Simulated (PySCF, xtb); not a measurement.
C5H5F, SMILES C(=C=C)/C=C/F. Other conformers were not sampled.

Harmonic wavenumbers (cm⁻¹) from GFN2-xTB (xtb 6.7.1) at its own minimum, in rising order: 100, 108, 255, 279, 301, 421, 553, 665, 731, 857, 857, 956, 974, 980, 1103, 1168, 1231, 1267, 1324, 1434, 1677, 2065, 3038, 3067, 3071, 3085, 3097.

Task: What does B3LYP-D3(BJ)/def2-SVP (PySCF) give at its own minimum? (The exact figures need the calculation; the answer reports its results.)

Result: 49, 116, 269, 308, 313, 460, 604, 720, 861, 873, 906, 947, 953, 992, 1139, 1203, 1283, 1326, 1361, 1470, 1732, 2050, 3101, 3136, 3182, 3188, 3195. Paired by order, the mean absolute difference is 47 cm⁻¹ and the zero-point energies are 49.6 and 51.1 kcal/mol.
